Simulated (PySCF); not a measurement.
One of the candidates below gave these computed data.

All candidates are C3H5F3O.

| technique | computed result |
| --- | --- |
| Polarisability | 45.8 au [PBE0/def2-SVPD] |
| UV, strongest line | among the 6 lowest singlet transitions: S5 at 10.17 eV (122 nm, f = 0.068) [TDDFT PBE0/def2-SVPD] |
| UV, first state | lowest singlet excitation: 9.20 eV (135 nm, f = 0.023) [TDDFT PBE0/def2-SVPD] |
| NMR, other nuclei | isotropic shieldings of nuclei other than C and H, by class: 169 (1 O), 278 (1 F), 283 (1 F), 329 (1 F) ppm [GIAO PBE0/pcSseg-1] |
| Dipole | 2.16 D [PBE0/def2-SVPD] |
| 13C NMR | chemical shifts (computed TMS as zero) by class: 122.5 (1 C), 110.3 (1 C), 23.3 (1 C) ppm [GIAO PBE0/pcSseg-1] |
| Rotational structure | rotational constants A, B, C: 4.981, 1.522, 1.485 GHz [GFN2-xTB] |
| Triplet | lowest triplet excitation (Tamm–Dancoff): 8.93 eV [TDA PBE0/def2-SVPD] |
| 1H NMR | chemical shifts (computed TMS as zero) by class: 6.81 (1 H), 6.09 (1 H), 1.62 (3 H) ppm [GIAO PBE0/pcSseg-1] |

Gas-phase values; electronic properties from PySCF, density fitting. Levels stand in brackets. Geometry: GFN2-xTB, one conformer, isolated molecule. NMR classes are plain means over equivalent atoms (diastereotopic ones count apart unless rotation or inversion swaps them), as if these changed places fast.

Question: Which candidate is it?
A. `CO[C@H](F)C(F)F`
B. `O[C@H](CF)C(F)F`
C. `C[C@H](F)OC(F)F`
D. `CCOC(F)(F)F`

Answer: C. It is `C[C@H](F)OC(F)F`. Numbering: `[CH3:1][C@H:2]([F:3])[O:4][CH:5]([F:6])[F:7]`. Its formula, C3H5F3O, gives 0 degrees of unsaturation, so no ring and no π bond. 3 carbons fall into 3 classes; from least to most shielded: CHF2 carbon [C5] (122.5 ppm), sp3 C–F carbon [C2] (110.3 ppm), methyl carbon [C1] (23.3 ppm). Hydrogen classes from least to most shielded: 1 H on a CHF2 carbon, C5 (6.81 ppm), 1 H on an sp3 C–F carbon, C2 (6.09 ppm), 3 H on a methyl carbon, C1 (1.62 ppm). The other shieldings belong to: 169 ppm, ether oxygen [O4]; 278 ppm, fluorine of a CF2 group [F6]; 283 ppm, fluorine of a CF2 group [F7]; 329 ppm, alkyl fluorine [F3]. The optimised geometry has point group C1 and is an asymmetric top.

The others, at the same levels:
- `CCOC(F)(F)F` fails: its computed 13C shifts are 130.7 (1 C), 67.4 (1 C), 16.3 (1 C) ppm, 1H shifts are 4.25 (2 H), 1.47 (3 H) ppm and smallest rotational constant is 1.609 GHz (against 1.485 GHz).
- `O[C@H](CF)C(F)F` fails: its computed 13C shifts are 122.4 (1 C), 87.5 (1 C), 78.0 (1 C) ppm, 1H shifts are 6.29 (1 H), 5.08 (1 H), 4.99 (1 H), 4.38 (1 H), 2.05 (1 H) ppm and lowest singlet excitation is 7.61 eV (163 nm, f = 0.010) (against 9.20 eV).
- `CO[C@H](F)C(F)F` fails: its computed 13C shifts are 121.4 (1 C), 116.3 (1 C), 59.0 (1 C) ppm, 1H shifts are 6.17 (1 H), 5.41 (1 H), 3.87 (3 H) ppm and rotational constant A is 4.076 GHz (against 4.981 GHz).

Each candidate is one conformer, not necessarily the lowest. The conformers computed, where there is a choice (atom-mapped SMILES and torsion angles):
- `[CH3:1][C@H:2]([F:3])[O:4][CH:5]([F:6])[F:7]`: C1–C2–O4–C5 -177°, C2–O4–C5–F6 70°
- `[CH3:1][CH2:2][O:3][C:4]([F:5])([F:6])[F:7]`: C1–C2–O3–C4 180°, C2–O3–C4–F5 -60°
- `[OH:1][C@H:2]([CH2:3][F:4])[CH:5]([F:6])[F:7]`: O1–C2–C3–F4 66°, O1–C2–C5–F6 81°, H–O1–C2–C3 -48°
- `[CH3:1][O:2][C@H:3]([F:4])[CH:5]([F:6])[F:7]`: C1–O2–C3–F4 -70°, O2–C3–C5–F6 -107°

Time and hardware: 7 timed runs behind this (inputs of 12 atoms) took 11 to 68 s of wall time each (median 26 s), on one thread of various AMD EPYC, Arm Neoverse and Intel Xeon processors (where recorded). Of these: PBE0/pcSseg-1 NMR shielding (4 runs), 11 to 37 s each; TDDFT PBE0/def2-SVPD (2 runs), 39 to 68 s each. The times give a sense of scale, and aren't a controlled comparison. Some hosts were shared with other jobs, which can slow a run.
